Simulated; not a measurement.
Question: Species: Am4+. Configuration: [Rn] 5f5. All-electron calculation, Dirac Kohn-Sham, AM05, spin-unpolarised, spherical densities, finite nucleus; open shells are shared between the two j in proportion to 2j + 1; Fermi nuclear charge, rms radius 5.9048 fm. Program: a radial shooting solver on a logarithmic mesh with Libxc functionals. Some entries of the table are withheld. Estimate them.

orbital,occ.,eigenvalue (eV),r(max) (bohr),<r^2> (bohr^2)
1s1/2,2,-125036.8,0.007669,0.0002394
2s1/2,2,-23679.57,0.04625,0.003506
2p1/2,2,-22893.17,0.03267,(1)
2p3/2,4,-18404.46,0.04200,(2)
3s1/2,2,-6072.028,0.1307,0.02270
3p1/2,2,-5706.642,0.1207,0.02029
3p3/2,4,-4663.812,0.1392,0.02637
3d3/2,4,-4079.306,(3),0.01970
3d5/2,6,-3871.378,(4),0.02131
4s1/2,2,-1607.538,0.2904,0.1045
4p1/2,2,-1439.998,0.2858,0.1037
4p3/2,4,-1163.429,0.3214,0.1305
4d3/2,4,-895.2878,0.3085,0.1287
4d5/2,6,-844.9267,0.3186,0.1371
4f5/2,6,-491.6835,0.2685,0.1282
4f7/2,8,-478.1900,0.2729,0.1322
5s1/2,2,-395.7479,0.5977,0.4388
5p1/2,2,-328.6775,0.6124,0.4722
5p3/2,4,-260.1166,0.6849,0.5943
5d3/2,4,-161.1782,0.7333,0.7353
5d5/2,6,-150.8889,0.7566,0.7861
6s1/2,2,-91.8262,1.253,2.037
6p1/2,2,-71.3367,1.353,2.464
6p3/2,4,-59.0084,1.536,3.178
5f5/2,2.14286,-45.1988,0.9290,1.638
5f7/2,2.85714,-43.8118,0.9462,1.711

Answer: 
(1) 2p1/2 <r^2> (bohr^2): 0.002394
(2) 2p3/2 <r^2> (bohr^2): 0.003554
(3) 3d3/2 r(max) (bohr): 0.1067
(4) 3d5/2 r(max) (bohr): 0.1115

Time and hardware: the calculation behind this took 0.26 s of wall time on one thread (processor not recorded).
